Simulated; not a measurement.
Minus the highest occupied eigenvalue as an estimate of the ionisation energy, Fm to Fm19+. The LB94 potential has the -1/r tail that LDA and GGA lack but no energy functional. All-electron calculation, scalar-relativistic Kohn-Sham, LB94 model potential, spin-polarised, spherical densities, finite nucleus; open shells are filled with parallel spins first (spin-orbit coupling, left out, can overturn this in heavy ions); Fermi nuclear charge, rms radius 5.89 fm (estimated from 0.836 A^(1/3) + 0.57 fm). Program: a radial shooting solver on a logarithmic mesh with Libxc functionals.

| species | configuration | HOMO | -e(HOMO) (eV) | <r> (bohr) | IE, NIST (eV) | kind |
|---|---|---|---|---|---|---|
| Fm | [Rn] 5f12 7s2 | 7s down | 7.500 | 3.56 | 6.5 | semi-emp. |
| Fm+ | [Rn] 5f12 7s1 | 7s up | 14.299 | 3.26 | 12.4 | semi-emp. |
| Fm2+ | [Rn] 5f12 | 5f down | 27.129 | 1.10 | 23.2 | semi-emp. |
| Fm3+ | [Rn] 5f11 | 5f down | 42.666 | 1.05 | 39.3 | semi-emp. |
| Fm4+ | [Rn] 5f10 | 5f down | 59.585 | 1.02 | 55 | theory |
| Fm5+ | [Rn] 5f9 | 5f down | 77.693 | 0.986 | 74 | theory |
| Fm6+ | [Rn] 5f8 | 5f down | 96.865 | 0.958 | 93 | theory |
| Fm7+ | [Rn] 5f7 | 5f up | 120.18 | 0.938 | 120 | theory |
| Fm8+ | [Rn] 5f6 | 5f up | 141.34 | 0.917 | 136 | theory |
| Fm9+ | [Rn] 5f5 | 6p down | 160.32 | 1.34 | 162 | theory |
| Fm10+ | [Rn] 5f4 | 6p down | 179.48 | 1.31 | 185 | theory |
| Fm11+ | [Hg] 5f7 6p2 | 5f up | 194.37 | 0.903 | 209 | theory |
| Fm12+ | [Hg] 5f6 6p2 | 6p up | 214.33 | 1.28 | 237 | theory |
| Fm13+ | [Hg] 5f5 6p2 | 6p up | 234.23 | 1.26 | 257 | theory |
| Fm14+ | [Hg] 5f5 6p1 | 6p up | 252.86 | 1.24 | 276 | theory |
| Fm15+ | [Hg] 5f5 | 5f up | 284.23 | 0.854 | 300 | theory |
| Fm16+ | [Hg] 5f4 | 5f up | 310.11 | 0.839 | 326 | theory |
| Fm17+ | [Hg] 5f3 | 5f up | 336.64 | 0.825 | 351 | theory |
| Fm18+ | [Hg] 5f2 | 5f up | 363.81 | 0.811 | 377 | theory |
| Fm19+ | [Hg] 5f1 | 5f up | 391.61 | 0.798 | 402 | theory |

Reference values: NIST Atomic Spectra Database (exp. = measured, semi-emp. = semi-empirical, theory = theoretical value adopted there). Open shells are spherical and high-spin; term and fine-structure splittings are not resolved. Spin-orbit splitting is averaged out at the scalar-relativistic level.

Run times: 20 timed runs behind this took 0.29 to 4.2 s of wall time each (median 0.38 s), on one thread (processor not recorded).
